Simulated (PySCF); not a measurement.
Members of one series of related molecules.

All values: PBE0/pcSseg-1 (PySCF) at GFN2-xTB geometries, gas phase, one conformer each.

Question: Rank by the highest IAO charge on any atom, highest value first.
A. `O(C=O)[C@H]1[Si@@H](Cl)O[SiH2]C1`
B. `ClC(Cl)[C@@H]1C[SiH2]O[Si@@H]1Cl`
C. `CC#C[C@@H]1C[SiH2]O[Si@H]1Cl`

Answer: C (+1.146 e), B (+1.118 e), A (+1.101 e).

Question: Rank by HOMO–LUMO gap, highest first.
A. `O=CO[C@@H]1C[SiH2]O[Si@@H]1Cl`
B. `[SiH3]C[C@@H]1C[SiH2]O[Si@@H]1Cl`
C. `CC(=O)[C@@H]1C[SiH2]O[Si@H]1Cl`
D. `C=CC[C@@H]1C[SiH2]O[Si@@H]1Cl`
E. `ClC(Cl)[C@@H]1C[SiH2]O[Si@@H]1Cl`
F. `[SiH3]O[C@@H]1C[SiH2]O[Si@H]1Cl`

Answer: B (8.49 eV), E (8.33 eV), A (7.90 eV), D (7.73 eV), F (7.42 eV), C (6.67 eV).

All values together:

```json
{"SMILES": "C[C@@H]1C[SiH2]O[Si@H]1Cl", "formula": "C3H9ClOSi2", "μ (D)": "2.71", "HOMO (eV)": "-8.10", "LUMO (eV)": "0.35", "lowest IAO charge (e)": "-0.891 (O)", "highest IAO charge (e)": "+1.122 (Si)", "lowest Hirshfeld charge (e)": "-0.320 (O)", "highest Hirshfeld charge (e)": "+0.412 (Si)"}
{"SMILES": "[SiH3]C[C@@H]1C[SiH2]O[Si@@H]1Cl", "formula": "C3H11ClOSi3", "μ (D)": "2.53", "HOMO (eV)": "-8.25", "LUMO (eV)": "0.24", "lowest IAO charge (e)": "-0.886 (O)", "highest IAO charge (e)": "+1.107 (Si)", "lowest Hirshfeld charge (e)": "-0.318 (O)", "highest Hirshfeld charge (e)": "+0.411 (Si)"}
{"SMILES": "C=CC[C@@H]1C[SiH2]O[Si@@H]1Cl", "formula": "C5H11ClOSi2", "μ (D)": "2.51", "HOMO (eV)": "-7.60", "LUMO (eV)": "0.12", "lowest IAO charge (e)": "-0.888 (O)", "highest IAO charge (e)": "+1.113 (Si)", "lowest Hirshfeld charge (e)": "-0.319 (O)", "highest Hirshfeld charge (e)": "+0.411 (Si)"}
{"SMILES": "CO[C@@H]1C[SiH2]O[Si@@H]1Cl", "formula": "C3H9ClO2Si2", "μ (D)": "2.77", "HOMO (eV)": "-7.10", "LUMO (eV)": "0.35", "lowest IAO charge (e)": "-0.890 (O)", "highest IAO charge (e)": "+1.105 (Si)", "lowest Hirshfeld charge (e)": "-0.318 (O)", "highest Hirshfeld charge (e)": "+0.412 (Si)"}
{"SMILES": "Cl[Si@@H]1O[SiH2]C[C@@H]1C(Cl)(Cl)Cl", "formula": "C3H6Cl4OSi2", "μ (D)": "2.41", "HOMO (eV)": "-8.71", "LUMO (eV)": "-0.87", "lowest IAO charge (e)": "-0.887 (O)", "highest IAO charge (e)": "+1.115 (Si)", "lowest Hirshfeld charge (e)": "-0.315 (O)", "highest Hirshfeld charge (e)": "+0.424 (Si)"}
{"SMILES": "[SiH3]O[C@@H]1C[SiH2]O[Si@H]1Cl", "formula": "C2H9ClO2Si3", "μ (D)": "1.70", "HOMO (eV)": "-7.58", "LUMO (eV)": "-0.16", "lowest IAO charge (e)": "-0.891 (O)", "highest IAO charge (e)": "+1.112 (Si)", "lowest Hirshfeld charge (e)": "-0.319 (O)", "highest Hirshfeld charge (e)": "+0.420 (Si)"}
{"SMILES": "CCC[C@@H]1C[SiH2]O[Si@@H]1Cl", "formula": "C5H13ClOSi2", "μ (D)": "2.59", "HOMO (eV)": "-8.16", "LUMO (eV)": "0.39", "lowest IAO charge (e)": "-0.886 (O)", "highest IAO charge (e)": "+1.102 (Si)", "lowest Hirshfeld charge (e)": "-0.319 (O)", "highest Hirshfeld charge (e)": "+0.409 (Si)"}
{"SMILES": "ClC(Cl)[C@@H]1C[SiH2]O[Si@@H]1Cl", "formula": "C3H7Cl3OSi2", "μ (D)": "2.17", "HOMO (eV)": "-8.57", "LUMO (eV)": "-0.25", "lowest IAO charge (e)": "-0.887 (O)", "highest IAO charge (e)": "+1.118 (Si)", "lowest Hirshfeld charge (e)": "-0.316 (O)", "highest Hirshfeld charge (e)": "+0.422 (Si)"}
{"SMILES": "O=CO[C@@H]1C[SiH2]O[Si@@H]1Cl", "formula": "C3H7ClO3Si2", "μ (D)": "3.53", "HOMO (eV)": "-8.38", "LUMO (eV)": "-0.48", "lowest IAO charge (e)": "-0.900 (O)", "highest IAO charge (e)": "+1.101 (Si)", "lowest Hirshfeld charge (e)": "-0.325 (O)", "highest Hirshfeld charge (e)": "+0.413 (Si)"}
{"SMILES": "CC#C[C@@H]1C[SiH2]O[Si@H]1Cl", "formula": "C5H9ClOSi2", "μ (D)": "2.65", "HOMO (eV)": "-7.07", "LUMO (eV)": "0.25", "lowest IAO charge (e)": "-0.890 (O)", "highest IAO charge (e)": "+1.146 (Si)", "lowest Hirshfeld charge (e)": "-0.317 (O)", "highest Hirshfeld charge (e)": "+0.416 (Si)"}
{"SMILES": "CC(=O)[C@@H]1C[SiH2]O[Si@H]1Cl", "formula": "C4H9ClO2Si2", "μ (D)": "2.97", "HOMO (eV)": "-7.50", "LUMO (eV)": "-0.83", "lowest IAO charge (e)": "-0.882 (O)", "highest IAO charge (e)": "+1.134 (Si)", "lowest Hirshfeld charge (e)": "-0.313 (O)", "highest Hirshfeld charge (e)": "+0.408 (Si)"}
{"SMILES": "CC(=O)O[C@@H]1C[SiH2]O[Si@H]1Cl", "formula": "C4H9ClO3Si2", "μ (D)": "4.68", "HOMO (eV)": "-8.15", "LUMO (eV)": "-0.39", "lowest IAO charge (e)": "-0.907 (O)", "highest IAO charge (e)": "+1.104 (Si)", "lowest Hirshfeld charge (e)": "-0.329 (O)", "highest Hirshfeld charge (e)": "+0.412 (Si)"}
```

Conformers: `[CH3:1][C@@H:2]1[CH2:3][SiH2:4][O:5][Si@H:6]1[Cl:7]` with C1–C2–C3–Si4 -158°, C2–C3–Si4–O5 26°, C3–Si4–O5–Si6 -8°, Si4–O5–Si6–Cl7 -127°; `[SiH3:1][CH2:2][C@@H:3]1[CH2:4][SiH2:5][O:6][Si@@H:7]1[Cl:8]` with Si1–C2–C3–C4 -170°, C2–C3–C4–Si5 -158°, C3–C4–Si5–O6 24°, C4–Si5–O6–Si7 -7°, Si5–O6–Si7–Cl8 109°; `[CH2:1]=[CH:2][CH2:3][C@@H:4]1[CH2:5][SiH2:6][O:7][Si@@H:8]1[Cl:9]` with C1–C2–C3–C4 -113°, C2–C3–C4–C5 -174°, C3–C4–C5–Si6 -158°, C4–C5–Si6–O7 25°, C5–Si6–O7–Si8 -7°, Si6–O7–Si8–Cl9 109°; `[CH3:1][O:2][C@@H:3]1[CH2:4][SiH2:5][O:6][Si@@H:7]1[Cl:8]` with C1–O2–C3–C4 -153°, O2–C3–C4–Si5 -81°, C3–C4–Si5–O6 -30°, C4–Si5–O6–Si7 13°, Si5–O6–Si7–Cl8 125°; `[Cl:1][Si@@H:2]1[O:3][SiH2:4][CH2:5][C@@H:6]1[C:7]([Cl:8])([Cl:9])[Cl:10]` with Cl1–Si2–O3–Si4 -113°, Si2–O3–Si4–C5 7°, O3–Si4–C5–C6 -24°, Si4–C5–C6–C7 160°; `[SiH3:1][O:2][C@@H:3]1[CH2:4][SiH2:5][O:6][Si@H:7]1[Cl:8]` with Si1–O2–C3–C4 -166°, O2–C3–C4–Si5 -156°, C3–C4–Si5–O6 25°, C4–Si5–O6–Si7 -7°, Si5–O6–Si7–Cl8 -126°; `[CH3:1][CH2:2][CH2:3][C@@H:4]1[CH2:5][SiH2:6][O:7][Si@@H:8]1[Cl:9]` with C1–C2–C3–C4 64°, C2–C3–C4–C5 180°, C3–C4–C5–Si6 -159°, C4–C5–Si6–O7 25°, C5–Si6–O7–Si8 -7°, Si6–O7–Si8–Cl9 109°; `[Cl:1][CH:2]([Cl:3])[C@@H:4]1[CH2:5][SiH2:6][O:7][Si@@H:8]1[Cl:9]` with Cl1–C2–C4–C5 176°, C2–C4–C5–Si6 -157°, C4–C5–Si6–O7 24°, C5–Si6–O7–Si8 -6°, Si6–O7–Si8–Cl9 106°; `[O:1]=[CH:2][O:3][C@@H:4]1[CH2:5][SiH2:6][O:7][Si@@H:8]1[Cl:9]` with O1–C2–O3–C4 -1°, C2–O3–C4–C5 151°, O3–C4–C5–Si6 -161°, C4–C5–Si6–O7 23°, C5–Si6–O7–Si8 0°, Si6–O7–Si8–Cl9 99°; `[CH3:1][C:2]#[C:3][C@@H:4]1[CH2:5][SiH2:6][O:7][Si@H:8]1[Cl:9]` with C3–C4–C5–Si6 -156°, C4–C5–Si6–O7 25°, C5–Si6–O7–Si8 -8°, Si6–O7–Si8–Cl9 -126°; `[CH3:1][C:2](=[O:3])[C@@H:4]1[CH2:5][SiH2:6][O:7][Si@H:8]1[Cl:9]` with C1–C2–C4–C5 -154°, C2–C4–C5–Si6 -73°, C4–C5–Si6–O7 -31°, C5–Si6–O7–Si8 10°, Si6–O7–Si8–Cl9 -106°; `[CH3:1][C:2](=[O:3])[O:4][C@@H:5]1[CH2:6][SiH2:7][O:8][Si@H:9]1[Cl:10]` with C1–C2–O4–C5 179°, C2–O4–C5–C6 138°, O4–C5–C6–Si7 -163°, C5–C6–Si7–O8 26°, C6–Si7–O8–Si9 -5°, Si7–O8–Si9–Cl10 -127°.

Run times: 12 timed runs behind this (PBE0/pcSseg-1 NMR shielding; inputs of 16 to 22 atoms) took 43 to 74 s of wall time each (median 59 s), on one thread of Arm Neoverse N1 or Arm Neoverse V1. The hosts were shared, so the times are rough.
